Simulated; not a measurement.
Results of a calculation; reference values are marked as such.
No, configuration [Rn] 5f14 7s2 (the NIST ground configuration).

Code: a radial shooting solver on a logarithmic mesh with Libxc functionals. Model: scalar-relativistic Kohn-Sham, Slater X-alpha with alpha = 0.763, spin-polarised, spherical densities, finite nucleus; Fermi nuclear charge, rms radius 5.9 fm (estimated from 0.836 A^(1/3) + 0.57 fm).

Energy parts (hartree):
total: -36592.5493
kinetic: 45211.8485
electron-nucleus: -94631.1360
Hartree: 13449.8719
exchange: -623.1338

Orbitals (lengths in bohr, moments of r in powers of bohr):
orbital,occ.,eigenvalue (hartree),<r^4>
1s,2,-5512.791,1.106e-07
2s,2,-1075.080,0.00001430
2p,6,-856.4766,0.00001469
3s,2,-280.2278,0.0005026
3p,6,-220.8993,0.0006561
3d,10,-177.4098,0.0005149
4s,2,-75.45619,0.009644
4p,6,-56.14280,0.01423
4d,10,-39.55979,0.01737
4f,14,-22.99700,0.01715
5s,2,-17.44513,0.1528
5p,6,-11.18627,0.2637
5d,10,-5.43989,0.5028
6s,2,-2.36347,3.791
6p,6,-0.95377,11.78
5f,14,-0.24045,4.564
7s,2,-0.14467,411.0

The highest occupied level is 7s at -3.937 eV. The density falls to 0.001 e/bohr^3 at r = 4.91 bohr. For comparison, the ionisation energy in NIST's Atomic Spectra Database is 6.626 eV (measured). In exact Kohn-Sham theory the highest level is minus the ionisation energy, but local and semilocal functionals leave it too shallow, through self-interaction and a potential that decays too fast; potentials with the right tail come closer. The electron density at the nucleus is 1.632e+07 e/bohr^3 (large components only).

Beside tabulated values, note that scalar-relativistic runs lack spin-orbit coupling.

Run time: the calculation behind this took 0.76 s on one thread (processor not recorded).
